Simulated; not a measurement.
Values are calculated unless marked as measured or tabulated.
Charge is removed step by step from the 3p level of Bh12+, starting from [Rn] 5f9. Code: a radial shooting solver on a logarithmic mesh with Libxc functionals. Model: non-relativistic Kohn-Sham, PBE, spin-unpolarised, spherical densities, point nucleus; relativity is left out, which matters for an element this heavy.

removed (e)  E - E(0) (eV)  eigenvalue (eV)  E minus straight line (eV)
0                    0.000          -6405.6                       0.000
0.25                1604.9          -6433.3                     -10.439
0.5                 3216.7          -6461.1                     -13.935
0.75                4835.4          -6489.0                     -10.463
1                   6461.2          -6517.1                       0.000

Removing the whole electron costs 6461.2 eV by Delta-SCF, against 6405.6 eV from minus the eigenvalue at the starting occupation. Slater's transition state (half an electron removed) gives 6461.1 eV. Integrating minus the eigenvalue over the occupation (Janak's theorem) gives 6461.2 eV. The mean slope of the eigenvalue, de/dn, is 111 eV per electron.

Cost: 5 timed runs behind this needed 0.18 s of wall time each, on one thread (processor not recorded).
